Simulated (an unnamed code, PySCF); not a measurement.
The same groups moved round the core (quinoline silyl+boryl). All species are isolated molecules in the gas phase. One relaxed conformer stands for each flexible species; it need not be the lowest. Strings in code marks are SMILES. Quantity: electronic energy of isomers of C9H10BNSi relative to `Bc1cc([SiH3])c2ncccc2c1` (H–B–C–C torsion 0°). Level 1: PBE-D3(BJ)/def2-TZVP // PBE-D3(BJ)/def2-SVP (PySCF). Level 2: frozen-core CCSD(T)/cc-pVDZ // PBE-D3(BJ)/def2-SVP (unnamed code).

```csv
case,level 1 (kcal/mol),level 2 (kcal/mol)
`Bc1ccc([SiH3])c2ncccc12` (H–B–C–C torsion 0°),0.3,0.7
`Bc1cc([SiH3])c2cccnc2c1` (H–B–C–C torsion 0°),2.7,withheld
`Bc1cc([SiH3])cc2ncccc12` (H–B–C–C torsion 0°),2.7,3.7
`Bc1c([SiH3])ccc2ncccc12` (H–B–C–C torsion 0°),4.1,6.0
`Bc1cc([SiH3])cc2cccnc12` (H–B–C–C torsion 0°),4.2,4.4
`Bc1ccc([SiH3])c2cccnc12` (H–B–C–C torsion 0°),4.5,5.0
`Bc1cc([SiH3])nc2ccccc12` (H–B–C–C torsion 0°),6.3,7.1
`Bc1cc([SiH3])c2ccccc2n1` (H–B–C–N torsion 180°),6.5,7.3
```

Task: Fit level 2 = a + b·x to the 7 complete rows by least squares, with x = level 1 in kcal/mol. Give a, b and the rms residual, and predict the withheld value.

Result: Means of the 7 rows: x̄ = 4.0857, ȳ = 4.8857 kcal/mol. Σ(x − x̄)² = 27.169 and Σ(x − x̄)(y − ȳ) = 28.229, so b = 1.039 and a = ȳ − b·x̄ = 0.64 kcal/mol. The rms residual is 0.51 kcal/mol. At x = 2.7 the line gives 3.4 kcal/mol. The run for `Bc1cc([SiH3])c2cccnc2c1` (H–B–C–C torsion 0°) gave 3.5 kcal/mol, so the line is off by 0.1 kcal/mol, within twice the rms residual.

Codes: unnamed code, PySCF.
